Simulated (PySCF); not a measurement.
PySCF input for C5H5F, SMILES C=C(F)C#CC, B3LYP/def2-TZVP. Geometry optimised at B3LYP-D3(BJ)/def2-SVP.

```python
import numpy as np
from pyscf import gto, scf, dft, lo
from pyscf.data import radii
from pyscf.prop.polarizability import rks as pol

mol = gto.M(
    atom='''
    C    -2.22752956    0.15069412    0.19890984
    C    -1.03606199    0.30883650   -0.39012618
    F    -0.96185230    0.89926247   -1.60045615
    C     0.22743352   -0.09272749    0.13600089
    C     1.30714033   -0.43181183    0.57717762
    C     2.60039879   -0.83841288    1.10694590
    H    -2.29487616   -0.32536222    1.17633950
    H    -3.13554357    0.49767977   -0.29703449
    H     2.71405890   -1.93494296    1.08367500
    H     2.72316927   -0.50873906    2.15174411
    H     3.42157589   -0.40146842    0.51593282
    ''',
    basis='def2-TZVP',
    charge=0,
    spin=0,
    max_memory=1600,
    verbose=4,
)
mf = dft.RKS(mol, xc='b3lyp').density_fit(auxbasis='def2-universal-jkfit')
mf.grids.level = 3
mf.conv_tol = 1e-10
mf.max_cycle = 100
mf.kernel()
mf.analyze()

# [left out here: the lines that compute and print the populations, bond orders and multipoles]
```

Output:

```
PySCF version 2.14.0

[INPUT] verbose = 4
[INPUT] num. atoms = 11
[INPUT] num. electrons = 44
[INPUT] charge = 0
[INPUT] spin (= nelec alpha-beta = 2S) = 0
[INPUT] symmetry False subgroup None
[INPUT] Mole.unit = angstrom
[INPUT] Symbol           X                Y                Z      unit          X                Y                Z       unit  Magmom
[INPUT]  1 C     -2.227529560000   0.150694120000   0.198909840000 AA   -4.209420802773   0.284770615382   0.375885121081 Bohr   0.0
[INPUT]  2 C     -1.036061990000   0.308836500000  -0.390126180000 AA   -1.957873409172   0.583616402269  -0.737231634223 Bohr   0.0
[INPUT]  3 F     -0.961852300000   0.899262470000  -1.600456150000 AA   -1.817637419283   1.699359782400  -3.024423797876 Bohr   0.0
[INPUT]  4 C      0.227433520000  -0.092727490000   0.136000890000 AA    0.429787064346  -0.175229560318   0.257004434797 Bohr   0.0
[INPUT]  5 C      1.307140330000  -0.431811830000   0.577177620000 AA    2.470137230074  -0.816006096047   1.090707627028 Bohr   0.0
[INPUT]  6 C      2.600398790000  -0.838412880000   1.106945900000 AA    4.914041527750  -1.584370722508   2.091824585710 Bohr   0.0
[INPUT]  7 H     -2.294876160000  -0.325362220000   1.176339500000 AA   -4.336687432194  -0.614845487080   2.222959484508 Bohr   0.0
[INPUT]  8 H     -3.135543570000   0.497679770000  -0.297034490000 AA   -5.925318598941   0.940478463037  -0.561313835650 Bohr   0.0
[INPUT]  9 H      2.714058900000  -1.934942960000   1.083675000000 AA    5.128828006938  -3.656512261055   2.047848958038 Bohr   0.0
[INPUT] 10 H      2.723169270000  -0.508739060000   2.151744110000 AA    5.146044111132  -0.961377492269   4.066207058046 Bohr   0.0
[INPUT] 11 H      3.421575890000  -0.401468420000   0.515932820000 AA    6.465841346515  -0.758665361462   0.974971728475 Bohr   0.0

nuclear repulsion = 193.494436469132
number of shells = 86
number of NR pGTOs = 316
number of NR cGTOs = 216
basis = def2-TZVP
ecp = {}


[settings echo left out]
init E= -294.066010295133
  HOMO = -0.277696753294446  LUMO = -0.0951965090203686  gap/eV = 4.96608
cycle= 1 E= -293.351006792406  delta_E= 0.715  |g|= 0.596  |ddm|= 3.27
  HOMO = -0.203250320069177  LUMO = -0.00982213655183628  gap/eV = 5.26345
cycle= 2 E= -293.306776923904  delta_E= 0.0442  |g|= 0.802  |ddm|= 2.15
  HOMO = -0.236521965258579  LUMO = -0.0289413064293491  gap/eV = 5.64856
cycle= 3 E= -293.416393721726  delta_E= -0.11  |g|= 0.118  |ddm|= 1.24
  HOMO = -0.249886187670715  LUMO = -0.0408981060642581  gap/eV = 5.68686
cycle= 4 E= -293.418908793574  delta_E= -0.00252  |g|= 0.0565  |ddm|= 0.14
  HOMO = -0.247878852731365  LUMO = -0.0384374279130419  gap/eV = 5.69919
cycle= 5 E= -293.419503910324  delta_E= -0.000595  |g|= 0.0289  |ddm|= 0.0789
  HOMO = -0.246832910798254  LUMO = -0.0375576051214814  gap/eV = 5.69467
cycle= 6 E= -293.419699532321  delta_E= -0.000196  |g|= 0.0048  |ddm|= 0.0238
  HOMO = -0.2467843026072  LUMO = -0.0374953972392191  gap/eV = 5.69504
cycle= 7 E= -293.419704502575  delta_E= -4.97e-06  |g|= 0.00229  |ddm|= 0.00714
  HOMO = -0.24689715501308  LUMO = -0.0375948376474646  gap/eV = 5.69541
cycle= 8 E= -293.419705789981  delta_E= -1.29e-06  |g|= 0.000433  |ddm|= 0.00295
  HOMO = -0.246909421560328  LUMO = -0.037608837708234  gap/eV = 5.69536
cycle= 9 E= -293.419705826378  delta_E= -3.64e-08  |g|= 0.000153  |ddm|= 0.00101
  HOMO = -0.24690145797576  LUMO = -0.0375984946218466  gap/eV = 5.69542
cycle= 10 E= -293.419705831095  delta_E= -4.72e-09  |g|= 2.46e-05  |ddm|= 0.000349
  HOMO = -0.246901666706503  LUMO = -0.0375988881266558  gap/eV = 5.69542
cycle= 11 E= -293.419705831226  delta_E= -1.31e-10  |g|= 9.31e-06  |ddm|= 2.83e-05
  HOMO = -0.246901899349663  LUMO = -0.0375991334271397  gap/eV = 5.69542
cycle= 12 E= -293.419705831244  delta_E= -1.83e-11  |g|= 2.46e-06  |ddm|= 1.01e-05
  HOMO = -0.246901909037486  LUMO = -0.037599030101056  gap/eV = 5.69542
Extra cycle  E= -293.419705831243  delta_E= 1.93e-12  |g|= 3.94e-06  |ddm|= 7.13e-06
converged SCF energy = -293.419705831243
**** SCF Summaries ****
Total Energy =                        -293.419705831242538
Nuclear Repulsion Energy =             193.494436469132211
One-electron Energy =                 -781.960078438653682
Two-electron Energy =                  295.045936138278933
Two-electron Coulomb Energy =          334.437143669575448
DFT Exchange-Correlation Energy =      -39.391207531296509
HOMO-LUMO gap [eV] =                     5.695421433836534
**** MO energy ****
MO #1   energy= -24.6928633149378  occ= 2
MO #2   energy= -10.281752094474   occ= 2
MO #3   energy= -10.2087015879698  occ= 2
MO #4   energy= -10.1964295117337  occ= 2
MO #5   energy= -10.1832737479597  occ= 2
MO #6   energy= -10.1812932648285  occ= 2
MO #7   energy= -1.22887987483373  occ= 2
MO #8   energy= -0.812528936070965 occ= 2
MO #9   energy= -0.781152737795182 occ= 2
MO #10  energy= -0.71650822871063  occ= 2
MO #11  energy= -0.63171237425825  occ= 2
MO #12  energy= -0.557494732550634 occ= 2
[...]
pop of  1 C 3dx2-y2       0.00233
pop of  1 C 4dxy          0.00013
pop of  1 C 4dyz          0.00025
pop of  1 C 4dz^2         0.00051
pop of  1 C 4dxz          0.00030
pop of  1 C 4dx2-y2       0.00027
pop of  1 C 4f-3          0.00038
pop of  1 C 4f-2          0.00032
pop of  1 C 4f-1          0.00050
pop of  1 C 4f+0          0.00055
pop of  1 C 4f+1          0.00024
pop of  1 C 4f+2          0.00087
pop of  1 C 4f+3          0.00061
pop of  2 F 1s            1.99996
pop of  2 F 2s            1.83400
pop of  2 F 3s            0.00445
pop of  2 F 4s            0.00060
pop of  2 F 5s            0.00002
pop of  2 F 2px           1.96030
pop of  2 F 2py           1.84461
pop of  2 F 2pz           1.60960
pop of  2 F 3px           0.00435
pop of  2 F 3py           0.00188
pop of  2 F 3pz           0.00138
pop of  2 F 4px           0.00011
pop of  2 F 4py           0.00013
pop of  2 F 4pz           0.00012
pop of  2 F 3dxy          0.00026
pop of  2 F 3dyz          0.00249
pop of  2 F 3dz^2         0.00276
pop of  2 F 3dxz          0.00097
pop of  2 F 3dx2-y2       0.00034
pop of  2 F 4dxy          0.00003
pop of  2 F 4dyz          0.00026
pop of  2 F 4dz^2         0.00027
pop of  2 F 4dxz          0.00011
pop of  2 F 4dx2-y2       0.00003
pop of  2 F 4f-3          0.00000
pop of  2 F 4f-2          0.00002
pop of  2 F 4f-1          0.00015
pop of  2 F 4f+0          0.00009
pop of  2 F 4f+1          0.00004
pop of  2 F 4f+2          0.00004
pop of  2 F 4f+3          0.00000
pop of  3 C 1s            1.99988
pop of  3 C 2s            0.93095
pop of  3 C 3s            0.00685
pop of  3 C 4s            0.00090
pop of  3 C 5s            0.00023
pop of  3 C 2px           1.06740
pop of  3 C 2py           1.03108
pop of  3 C 2pz           1.03959
pop of  3 C 3px           0.00462
pop of  3 C 3py           0.00179
pop of  3 C 3pz           0.00363
pop of  3 C 4px           0.00156
pop of  3 C 4py           0.00033
pop of  3 C 4pz           0.00057
pop of  3 C 3dxy          0.00120
pop of  3 C 3dyz          0.00031
pop of  3 C 3dz^2         0.00057
pop of  3 C 3dxz          0.00130
pop of  3 C 3dx2-y2       0.00138
pop of  3 C 4dxy          0.00018
pop of  3 C 4dyz          0.00016
pop of  3 C 4dz^2         0.00027
pop of  3 C 4dxz          0.00030
pop of  3 C 4dx2-y2       0.00024
pop of  3 C 4f-3          0.00105
pop of  3 C 4f-2          0.00055
pop of  3 C 4f-1          0.00007
pop of  3 C 4f+0          0.00064
pop of  3 C 4f+1          0.00048
pop of  3 C 4f+2          0.00097
pop of  3 C 4f+3          0.00076
pop of  4 C 1s            1.99988
pop of  4 C 2s            0.95516
pop of  4 C 3s            0.00597
pop of  4 C 4s            0.00080
pop of  4 C 5s            0.00021
pop of  4 C 2px           1.05220
pop of  4 C 2py           0.98853
pop of  4 C 2pz           0.98436
pop of  4 C 3px           0.00410
pop of  4 C 3py           0.00289
pop of  4 C 3pz           0.00256
pop of  4 C 4px           0.00147
pop of  4 C 4py           0.00051
pop of  4 C 4pz           0.00069
pop of  4 C 3dxy          0.00079
pop of  4 C 3dyz          0.00015
pop of  4 C 3dz^2         0.00046
pop of  4 C 3dxz          0.00116
pop of  4 C 3dx2-y2       0.00133
pop of  4 C 4dxy          0.00029
pop of  4 C 4dyz          0.00011
pop of  4 C 4dz^2         0.00014
pop of  4 C 4dxz          0.00023
pop of  4 C 4dx2-y2       0.00016
pop of  4 C 4f-3          0.00085
pop of  4 C 4f-2          0.00047
pop of  4 C 4f-1          0.00004
pop of  4 C 4f+0          0.00053
pop of  4 C 4f+1          0.00036
pop of  4 C 4f+2          0.00081
pop of  4 C 4f+3          0.00065
pop of  5 C 1s            1.99988
pop of  5 C 2s            1.00850
pop of  5 C 3s            0.00277
pop of  5 C 4s            0.00143
pop of  5 C 5s            0.00009
pop of  5 C 2px           1.04059
pop of  5 C 2py           1.12837
pop of  5 C 2pz           1.12208
pop of  5 C 3px           0.00383
pop of  5 C 3py           0.00258
pop of  5 C 3pz           0.00268
pop of  5 C 4px           0.00121
pop of  5 C 4py           0.00021
pop of  5 C 4pz           0.00029
pop of  5 C 3dxy          0.00083
pop of  5 C 3dyz          0.00078
pop of  5 C 3dz^2         0.00121
pop of  5 C 3dxz          0.00119
pop of  5 C 3dx2-y2       0.00157
pop of  5 C 4dxy          0.00006
pop of  5 C 4dyz          0.00005
pop of  5 C 4dz^2         0.00016
pop of  5 C 4dxz          0.00010
pop of  5 C 4dx2-y2       0.00014
pop of  5 C 4f-3          0.00081
pop of  5 C 4f-2          0.00005
pop of  5 C 4f-1          0.00051
pop of  5 C 4f+0          0.00068
pop of  5 C 4f+1          0.00012
pop of  5 C 4f+2          0.00028
pop of  5 C 4f+3          0.00013
pop of  6 H 1s            0.85034
pop of  6 H 2s            0.00524
pop of  6 H 3s            0.00282
pop of  6 H 2px           0.00007
pop of  6 H 2py           0.00038
pop of  6 H 2pz           0.00071
pop of  7 H 1s            0.85373
pop of  7 H 2s            0.00572
pop of  7 H 3s            0.00286
pop of  7 H 2px           0.00058
pop of  7 H 2py           0.00029
pop of  7 H 2pz           0.00025
pop of  8 H 1s            0.85156
pop of  8 H 2s            0.00462
pop of  8 H 3s            0.00272
pop of  8 H 2px           0.00009
pop of  8 H 2py           0.00069
pop of  8 H 2pz           0.00003
pop of  9 H 1s            0.85147
pop of  9 H 2s            0.00461
pop of  9 H 3s            0.00272
pop of  9 H 2px           0.00009
pop of  9 H 2py           0.00009
pop of  9 H 2pz           0.00063
pop of  10 H 1s           0.84942
pop of  10 H 2s           0.00466
pop of  10 H 3s           0.00273
pop of  10 H 2px          0.00044
pop of  10 H 2py          0.00013
pop of  10 H 2pz          0.00022
 [note: PySCF takes these on meta-Lowdin orbitals]
 ** Mulliken atomic charges  **
charge of    0C =     -0.29668
charge of    1C =      0.29678
charge of    2F =     -0.26936
charge of    3C =     -0.09982
charge of    4C =     -0.00783
charge of    5C =     -0.32317
charge of    6H =      0.14044
charge of    7H =      0.13657
charge of    8H =      0.14029
charge of    9H =      0.14040
charge of   10H =      0.14239
Dipole moment(X, Y, Z, Debye):  1.14992, -0.98124,  1.72828
Mulliken charges [-0.312   0.2178 -0.2022 -0.0581  0.0354 -0.3898  0.1308  0.1339  0.1473
  0.147   0.1499] spin [0. 0. 0. 0. 0. 0. 0. 0. 0. 0. 0.]
lowdin charges [-0.1734 -0.3191  0.1856 -0.0499 -0.0665 -0.2762  0.1365  0.1323  0.1431
  0.1431  0.1446] spin [0. 0. 0. 0. 0. 0. 0. 0. 0. 0. 0.]
meta_lowdin charges [-0.2967  0.2968 -0.2694 -0.0998 -0.0078 -0.3232  0.1404  0.1366  0.1403
  0.1404  0.1424] spin [0. 0. 0. 0. 0. 0. 0. 0. 0. 0. 0.]
IAO charges [-0.3538  0.2985 -0.2783 -0.0939 -0.0022 -0.4188  0.1697  0.1664  0.17
  0.1701  0.1723] spin [0. 0. 0. 0. 0. 0. 0. 0. 0. 0. 0.]
bond order C1-C2: Mayer 1.802, Wiberg (Lowdin) 2.015
bond order C1-F3: Mayer 0.021, Wiberg (Lowdin) 0.177
bond order C2-F3: Mayer 1.073, Wiberg (Lowdin) 1.681
bond order C1-C4: Mayer -0.009, Wiberg (Lowdin) 0.254
bond order C2-C4: Mayer 1.125, Wiberg (Lowdin) 1.294
bond order F3-C4: Mayer -0.020, Wiberg (Lowdin) 0.125
bond order C2-C5: Mayer 0.022, Wiberg (Lowdin) 0.280
bond order C4-C5: Mayer 2.891, Wiberg (Lowdin) 2.676
bond order C4-C6: Mayer 0.044, Wiberg (Lowdin) 0.253
bond order C5-C6: Mayer 0.915, Wiberg (Lowdin) 1.381
bond order C1-H7: Mayer 0.949, Wiberg (Lowdin) 0.881
bond order C2-H7: Mayer 0.007, Wiberg (Lowdin) 0.121
bond order C1-H8: Mayer 0.956, Wiberg (Lowdin) 0.884
bond order C2-H8: Mayer 0.004, Wiberg (Lowdin) 0.121
bond order C6-H9: Mayer 0.971, Wiberg (Lowdin) 0.877
bond order C6-H10: Mayer 0.972, Wiberg (Lowdin) 0.878
bond order C6-H11: Mayer 0.972, Wiberg (Lowdin) 0.877
dipole / D [ 1.1499 -0.9812  1.7283] traceless quadrupole (Buckingham) / D A [[ 9.2192 -2.5903  1.9517]
 [-2.5903 -4.7848 -0.7027]
 [ 1.9517 -0.7027 -4.4344]]
ESP charges [-0.7048  0.5969 -0.2096 -0.4736  0.307  -0.6168  0.2576  0.2462  0.1975
  0.1968  0.2027]
Isotropic polarizability 64.353750637
Polarizability anisotropy 54.1022147894
```

Self-consistency was reached.
